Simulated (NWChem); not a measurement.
C2H6AlN; SMILES of its parts CC#N.[AlH3]

```xyz
10

Al     1.8781     0.1013     0.6899
H      2.3169    -1.4392     0.6117
H      2.5366     1.1145    -0.3648
H      1.4802     0.6854     2.1296
C     -2.3606    -0.2425    -1.1576
C     -1.0383    -0.1354    -0.5827
N      0.0147    -0.0501    -0.1245
H     -2.6057    -1.3000    -1.3323
H     -2.3954     0.2990    -2.1138
H     -3.1010     0.1909    -0.4701
```
Atoms are numbered in this order, from 1.

All runs use the structure optimised with PBE0/def2-SVP.

List the 6 lowest vertical singlet excitations and the 6 lowest triplet ones from LDA (Slater exchange, VWN5)/6-31G* (spherical d), full TDDFT (NWChem).


```csv
state,energy (eV),oscillator strength,leading excitation (squared amplitude)
S1,4.10,0.000,HOMO → LUMO (0.41)
S2,4.20,0.006,HOMO−1 → LUMO+1 (0.46)
S3,4.20,0.006,HOMO−1 → LUMO (0.46)
S4,4.60,0.207,HOMO−1 → LUMO (0.40)
S5,6.05,0.006,HOMO → LUMO+2 (0.98)
S6,6.05,0.006,HOMO−1 → LUMO+2 (0.98)
T1,3.96,spin-forbidden,HOMO → LUMO+1 (0.41)
T2,4.03,spin-forbidden,HOMO−1 → LUMO (0.46)
T3,4.03,spin-forbidden,HOMO → LUMO (0.46)
T4,4.09,spin-forbidden,HOMO−1 → LUMO+1 (0.41)
T5,5.80,spin-forbidden,HOMO → LUMO+2 (0.99)
T6,5.80,spin-forbidden,HOMO−1 → LUMO+2 (0.99)
```
